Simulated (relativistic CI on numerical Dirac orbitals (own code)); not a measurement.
## Line list: Forbidden lines, Ds85+

These numbers are calculated, not measured: Dirac-Coulomb-Breit CI, KLI orbitals optimised for each configuration, a model potential for QED, unscaled Slater integrals (own radial code, finite nucleus).

Configuration list (outside the closed core [Ne]): 3s2 3p6 3d7, 3s2 3p5 3d8, 3s2 3p4 3d9, 3s 3p6 3d8, 3p6 3d9, 3s 3p5 3d9, 3s2 3p6 3d6 4s, 3s2 3p6 3d6 4p, 3s2 3p6 3d6 4d, 3s2 3p4 3d8 4s, 3s2 3p5 3d7 4s, 3s2 3p6 3d6 4f, 3s2 3p4 3d8 4p, 3s2 3p6 3d5 4s2, 3s2 3p5 3d7 4p, 3s2 3p6 3d6 5s. Levels of other configurations are missing.

```
λ vac (Å)                    Lower                        Upper  Type   A (s⁻¹)  E lower (10³ cm⁻¹)  E upper (10³ cm⁻¹)
   2.7449   3s2 3p6 3d7 4F_9/2 [1]  3s2 3p6 3d6 4s 4D_5/2 [102]    E2  7.46e+10                 0.0             36431.0
   2.7455   3s2 3p6 3d7 4F_9/2 [1]  3s2 3p6 3d6 4s 4D_7/2 [101]    E2  8.08e+10                 0.0             36422.6
   2.7497   3s2 3p6 3d7 4F_9/2 [1]   3s2 3p6 3d6 4s 6D_9/2 [98]    E2  4.59e+10                 0.0             36367.3
   3.0337   3s2 3p6 3d7 2D_5/2 [3]   3s2 3p6 3d6 4s 4P_1/2 [82]    E2  1.43e+11               306.5             33269.4
   3.0340   3s2 3p6 3d7 4F_9/2 [1]   3s2 3p6 3d6 4s 4P_5/2 [80]    E2  9.68e+10                 0.0             32959.8
   3.0421   3s2 3p6 3d7 4F_9/2 [1]   3s2 3p6 3d6 4s 2F_7/2 [77]    E2  1.30e+11                 0.0             32871.9
   3.0439   3s2 3p6 3d7 4F_7/2 [4]  3s2 3p6 3d6 4s 4D_5/2 [102]    E2  1.01e+11              3578.5             36431.0
   3.0447   3s2 3p6 3d7 4F_7/2 [4]  3s2 3p6 3d6 4s 4D_7/2 [101]    E2  1.09e+11              3578.5             36422.6
   3.0468   3s2 3p6 3d7 4F_9/2 [1]   3s2 3p6 3d6 4s 4F_9/2 [75]    E2  9.62e+10                 0.0             32821.2
   3.0491   3s2 3p6 3d7 2P_3/2 [2]   3s2 3p6 3d6 4s 2D_3/2 [81]    E2  1.50e+11               192.1             32988.6
   3.0493   3s2 3p6 3d7 4F_7/2 [4]   3s2 3p6 3d6 4s 6D_7/2 [99]    E2  1.27e+10              3578.5             36373.0
   3.0498   3s2 3p6 3d7 4F_7/2 [4]   3s2 3p6 3d6 4s 6D_9/2 [98]    E2  2.53e+10              3578.5             36367.3
   3.0558   3s2 3p6 3d7 4F_9/2 [5]   3s2 3p6 3d6 4s 6D_9/2 [98]    E2  2.46e+10              3642.4             36367.3
   3.0585   3s2 3p6 3d7 4P_3/2 [6]  3s2 3p6 3d6 4s 4D_7/2 [101]    E2  5.84e+10              3726.6             36422.6
   3.0598   3s2 3p6 3d7 2D_5/2 [3]   3s2 3p6 3d6 4s 2D_3/2 [81]    E2  1.02e+11               306.5             32988.6
   3.0607   3s2 3p6 3d7 4P_5/2 [8]  3s2 3p6 3d6 4s 4D_5/2 [102]    E2  7.09e+10              3758.8             36431.0
   3.0625   3s2 3p6 3d7 2D_5/2 [3]   3s2 3p6 3d6 4s 4P_5/2 [80]    E2  3.24e+10               306.5             32959.8
   3.0662   3s2 3p6 3d7 4P_5/2 [8]   3s2 3p6 3d6 4s 6D_7/2 [99]    E2  3.57e+10              3758.8             36373.0
   3.0707   3s2 3p6 3d7 2D_5/2 [3]   3s2 3p6 3d6 4s 2F_7/2 [77]    E2  1.26e+11               306.5             32871.9
   26.624  3s2 3p6 3d7 4F_5/2 [13]      3s2 3p6 3d7 2D_3/2 [28]    M1  1.45e+09              7241.7             10997.7
   26.819   3s2 3p6 3d7 4F_9/2 [5]      3s2 3p6 3d7 2G_7/2 [16]    M1  3.90e+08              3642.4              7371.2
   27.081   3s2 3p6 3d7 4F_9/2 [5]      3s2 3p6 3d7 2H_9/2 [15]    M1  5.50e+08              3642.4              7335.0
   27.299   3s2 3p6 3d7 4F_7/2 [4]      3s2 3p6 3d7 4F_5/2 [13]    M1  1.53e+09              3578.5              7241.7
   27.454   3s2 3p6 3d7 4F_9/2 [1]       3s2 3p6 3d7 4F_9/2 [5]    M1  5.89e+08                 0.0              3642.4
   27.840  3s2 3p6 3d7 2H_11/2 [7]      3s2 3p6 3d7 2H_9/2 [15]    M1  3.58e+08              3743.2              7335.0
   27.893   3s2 3p6 3d7 4P_3/2 [6]      3s2 3p6 3d7 4P_3/2 [14]    M1  8.34e+08              3726.6              7311.7
   27.945   3s2 3p6 3d7 4F_9/2 [1]       3s2 3p6 3d7 4F_7/2 [4]    M1  1.01e+09                 0.0              3578.5
   28.037   3s2 3p6 3d7 2P_3/2 [2]       3s2 3p6 3d7 4P_5/2 [8]    M1  3.17e+08               192.1              3758.8
   28.293   3s2 3p6 3d7 2P_3/2 [2]       3s2 3p6 3d7 4P_3/2 [6]    M1  4.95e+08               192.1              3726.6
   29.239   3s2 3p6 3d7 2D_5/2 [3]       3s2 3p6 3d7 4P_3/2 [6]    M1  5.96e+08               306.5              3726.6
```

Terms are leading LS components. Brackets give the number of a level in order of energy, since labels repeat. The list gives strong lines, with weight on those to low levels, among the lowest 200 of 2739 levels, so that lines to higher ones, which can be the strongest, are missing. Levels whose partners in the same complex of configurations lie outside the list can be far off, and so can their lines. Rates are taken at the computed energies, electric ones in the length gauge.

At this charge energies of transitions that change n are usually good to better than 1 %, and those within a shell (Δn = 0) to a few per cent.

LS names give the leading component of a level, which can be under half, so a name can repeat, a term be missing and a line seem to break the LS rules.

The calculation behind this took 1.1 s (wall time) on one thread (processor not recorded).
